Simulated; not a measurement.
The numbers below are computed, except where a source is named.
Isoelectronic series with 54 electrons, each ion in its NIST ground configuration. Level of theory: Dirac Kohn-Sham, PBE, spin-unpolarised, spherical densities, finite nucleus; open shells are shared between the two j in proportion to 2j + 1; Fermi nuclear charge, rms radius of each element as measured or else 0.836 A^(1/3) + 0.57 fm (a radial shooting solver on a logarithmic mesh with Libxc functionals). Total energies (hartree) and mean radii <r> (bohr) (* marks an orbital that is empty in some or all of the ions):

ion,configuration,E (hartree),5p1/2*,5s1/2*,4f7/2,4f5/2,4d5/2
Cm42+,[Kr] 4d10 4f8,-30307.7476,0.5327,0.5281,0.2971,0.2931,0.3179
Bk43+,[Kr] 4d10 4f8,-31103.2983,0.5225,0.5183,0.2920,0.2880,0.3129
Cf44+,[Kr] 4d10 4f8,-31913.1015,0.5125,0.5088,0.2871,0.2831,0.3082
Es45+,[Kr] 4d10 4f8,-32737.8204,0.5029,0.4995,0.2824,0.2784,0.3035
Md47+,[Kr] 4d10 4f8,-34432.5376,0.4845,0.4818,0.2735,0.2694,0.2946
No48+,[Kr] 4d10 4f8,-35303.4811,0.4757,0.4734,0.2692,0.2651,0.2904
Lr49+,[Kr] 4d10 4f8,-36190.0309,0.4671,0.4651,0.2651,0.2609,0.2862

Estimate the row of Fm46+ ([Kr] 4d10 4f8).

Answer. E (hartree) -33577.3538; 5p1/2* 0.4936; 5s1/2* 0.4906; 4f7/2 0.2779; 4f5/2 0.2738; 4d5/2 0.2990.

Cost: 8 timed runs behind this took 0.11 s of wall time each, on one thread (processor not recorded).
